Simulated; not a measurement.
Starting geometry of a relaxation: CH3GaN (charge +1), drawn as C[N]=[Ga+].

```xyz
6

N      0.8403     0.1163     0.4184
C     -0.5117    -0.0130     0.0013
Ga     2.2937    -0.0185    -0.1667
H     -0.8526     0.9668    -0.4192
H     -1.1328    -0.2119     0.9115
H     -0.6368    -0.8396    -0.7453
```
Charge +1, spin multiplicity 1.

Task: Where does a relaxation with PBE/def2-TZVP, restricted as run take it?

Result: After 25 energy evaluations the energy has fallen by 112.4 kcal/mol and it rearranges. Against the intended bonding: No longer counted as bonds: C2–H5 (1.12 → 1.94 Å). Newly counted as bonds: N1–H5 (2.06 → 1.03 Å). The end point (Cs): minimum.

Final geometry:
```xyz
6

N      0.3166     0.1459     0.4373
C     -0.6604    -0.0315    -0.3695
Ga     2.4595    -0.5215     0.1049
H     -1.6784     0.3152    -0.1526
H      0.0555     0.6413     1.3017
H     -0.4928    -0.5493    -1.3218
```

Bonds are judged by distance (1.2 times the sum of covalent radii, 1.32 for bridging hydrogen, 1.5 where pieces are held stiffly; atoms across a flat four-ring of two O, N, S or halogen bridges, and doubly bridged s-block atoms, are not joined).
